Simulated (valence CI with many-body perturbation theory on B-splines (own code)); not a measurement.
**Es XVII: what each term of the Hamiltonian does**

Computed by configuration interaction combined with many-body perturbation theory (CI+MBPT): five valence electrons over a frozen Dirac-Fock core [Xe] 4f14 5d10, a basis of 7 s, 7 p, 7 d, 7 f, 4 g, 2 h functions for each j, with the one-electron correlation potential Σ1 (screened to all orders), the two-electron term Σ2, the three-electron term Σ3, Breit, model QED; selected single and double excitations, second order for the rest (own B-spline code, finite nucleus).

No measured levels were compared; by estimate terms of the open shell hold to a few per cent of their energy, and close levels can change places; configurations with another count of f electrons can be misplaced by thousands of cm⁻¹. Core correlation moves these levels by up to 15000 cm⁻¹, and in measured spectra 5 to 20 % of such shifts remained as error; rates that hang on mixing are uncertain with them. Among the levels kept, up to 660 cm⁻¹ of a level comes from second order outside the variational space, and about a tenth of that is noise between levels of different J, which matters for small intervals. The lowest computed level is not the ground level that NIST lists (°, for many ions itself from theory). Only levels of the ground parity were solved; by the run's estimate the other parity begins above the list, which can be wrong where configurations are misplaced.

Each rung adds one term. CI alone is the Dirac-Coulomb CI over the frozen core; QED comes last and gives the full result, which names the levels. Energies are above (5f5/2^2 6s^2 6p1/2) J=9/2 on the same rung, in cm⁻¹. A blank means that the level has no clear partner on that rung.

Levels are named by their leading jj configuration (3d3/2^4 stands for four electrons in 3d with j = 3/2), which in mixed levels can hold well under half, so a name can repeat and another be missing. Letters in brackets count levels of one name in rising energy.

```csv
Level,CI alone,+ Σ1,+ Σ2,+ Σ3,+ Breit,Full
(5f5/2^2 6s^2 6p1/2) J=5/2,-5438,,4271,4466,6377,6680
(5f5/2^3 6s^2) J=9/2,,,15572,16106,12598,12008
(5f5/2^2 6s^2 6p1/2) J=3/2,16006,16391,12933,13517,12626,12432
(5f5/2^2 6s^2 6p1/2) J=7/2,14154,13919,14936,14552,14825,14882
(5f5/2 6s^2 6p1/2^2) J=5/2,17200,,20334,19891,21608,21951
(5f5/2 5f7/2 6s^2 6p1/2) J=11/2 [a],,,26755,26466,25109,25001
(5f5/2 5f7/2 6s^2 6p1/2) J=9/2 [a],,,28836,28785,28268,28391
(5f5/2 5f7/2 6s^2 6p1/2) J=7/2 [a],,,28851,28992,28734,28855
(5f5/2^2 5f7/2 6s^2) J=11/2,,,34765,35035,31396,31064
(5f5/2 5f7/2 6s^2 6p1/2) J=5/2,32339,33355,32331,32520,31884,31950
(5f5/2 5f7/2 6s^2 6p1/2) J=9/2 [b],,,35450,35450,33467,33301
(5f5/2 5f7/2 6s^2 6p1/2) J=3/2 [a],,,35230,35979,33700,33413
(5f5/2 5f7/2 6s^2 6p1/2) J=7/2 [b],,,33833,33421,34088,34386
(5f5/2^2 5f7/2 6s^2) J=3/2 [a],,,42091,42397,39190,38717
(5f5/2^2 5f7/2 6s^2) J=13/2,,,43009,43182,39900,39447
(5f5/2^3 6s^2) J=5/2,61152,63595,45490,45848,42850,42403
(5f5/2 5f7/2 6s^2 6p1/2) J=11/2 [b],43623,45292,43788,43947,42488,42527
(5f5/2^2 6s^2 6p1/2) J=1/2,44511,44913,43114,43239,43278,43305
(5f5/2 5f7/2 6s^2 6p1/2) J=13/2,,,48428,48136,45869,45860
(5f5/2^2 5f7/2 6s^2) J=9/2 [a],,,49767,49410,46569,46310
(5f5/2^2 5f7/2 6s^2) J=7/2 [a],,,47653,47367,46698,46572
(5f5/2^2 5f7/2 6s^2) J=5/2 [a],,,51863,52343,48368,47956
(5f5/2^2 5f7/2 6s^2) J=5/2 [b],,,49679,49776,48411,48273
(5f5/2 5f7/2 6s^2 6p1/2) J=3/2 [b],,,49958,50281,49367,49374
(5f5/2^2 5f7/2 6s^2) J=7/2 [b],,,52873,52924,50529,50515
(5f5/2^2 5f7/2 6s^2) J=15/2 [a],70591,74180,55683,56184,51184,50599
(5f5/2 5f7/2 6s^2 6p1/2) J=1/2,52386,53458,51788,52060,51692,51770
(5f5/2 5f7/2^2 6s^2) J=13/2 [a],,,57766,57990,54378,54064
(5f5/2^2 5f7/2 6s^2) J=7/2 [c],73683,76799,58552,58989,55163,54791
(5f5/2 5f7/2^2 6s^2) J=9/2 [a],,,59092,59126,56074,55875
(5f7/2^2 6s^2 6p1/2) J=11/2,62187,63991,59498,59867,57874,57837
```

(1) How does the ionisation energy move along the ladder, and which term matters most?

## Answers

(1) CI alone 305.14, + Σ1 307.98, + Σ2 307.16, + Σ3 307.10, + Breit 306.68, + QED 306.66 eV. The largest step is Σ1, 2.83 eV. NIST lists 317 ± 16 eV (theoretical).

Timing: the run behind this took 13 min on one thread of AMD EPYC 9R14 (Zen 4). The host was shared, so the time is rough.
